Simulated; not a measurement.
Reactions of C$_{2}$H$_{10}$BNSi (`CB(C)N[SiH3]`).

Gas-phase electronic energies from the program, PBE0-D4/def2-TZVP geometries. CBS: MP2 limit from def2 TZ/QZ plus the TZ coupled-cluster correction, frozen cores. This one scheme is used for every species, atoms too. Functionals use def2-TZVPP. No spin–orbit coupling; open shells (•) take unrestricted orbitals. Spin–orbit coupling would lower the free atoms: a little for B, C, Si. For Br, Ga, Ge outer-core shells are correlated without core-valence functions, so the limit isn't a true one: a few kJ/mol of doubt a bond, and 10 to 20 or more in all where bonds break to atoms. Scalar relativity is left out up to krypton. Each species was taken in one conformer, which may not be the lowest.

| reaction | B2PLYP (kJ/mol) | PBE-D4 (kJ/mol) | ωB97M-V (kJ/mol) |
| --- | --- | --- | --- |
| `CB(C)N[SiH3]` + `CO[SiH](Br)OC` → `CO[SiH](Br)O[SiH3]` + `CNB(C)C` | -88 | -81 | -84 |
| `CB(C)N[SiH3]` + `[SiH3]C[SiH2]Cl` → `CB(C)C[SiH3]` + `[SiH3]N[SiH2]Cl` | 48 | 50 | 48 |
| `CB(C)N[SiH3]` → B• + 2 C• + 10 H• + N• + Si• | 5527 | 5627 | 5598 |
| `CB(C)N[SiH3]` → `CCBN[SiH3]` | 52 | 56 | 55 |
| `CB(C)N[SiH3]` + `[CH3][Ge]([OH])([OH])[OH]` → `C[O][Ge]([CH3])([OH])[OH]` + `CBN[SiH3]` | 98 | 101 | 101 |
| `CB(C)N[SiH3]` + H₂ → `CBN[SiH3]` + CH₄ | -31 | -21 | -24 |
| `CB(C)N[SiH3]` + `NC[SiH2]Cl` → `CNC[SiH2]Cl` + `CBN[SiH3]` | 76 | 76 | 78 |
| `CB(C)N[SiH3]` + `O[SiH3]` → `CB(C)O[SiH3]` + `N[SiH3]` | -12 | -6 | -11 |
| `CB(C)N[SiH3]` + `[OH][Ga]([OH])[SH]` → `[OH][Ga]([SH])[O][SiH3]` + `CB(C)N` | -65 | -55 | -60 |
| `CB(C)N[SiH3]` + NH₃ → `CB(C)N` + `N[SiH3]` | -7 | -4 | -4 |

(1) Give the CCSD(T)/CBS values in the same order. (Best estimate.)

Largest T1 diagnostic: 0.014, for `[OH][Ga]([OH])[SH]`.

Answers

(1) Computed: -88, 47, 5566, 53, 103, -23, 78, -9, -60, -1 kJ/mol.

Wall-clock times of runs on species here (2 to 16 atoms): PBE-D4/def2-TZVPP single point (22 runs), 0.1 to 8 s each on 2 to 4 threads, plus one NVIDIA H100 GPU for 3 of the runs; PBE0-D4/def2-TZVP vibrational analysis (16 runs), 0.15 s to 5.7 min each on 2 to 4 threads. They ran on various AMD EPYC, Arm Neoverse and Intel Xeon processors (where recorded). Some hosts and some GPUs were shared with other jobs. The program was a development build.
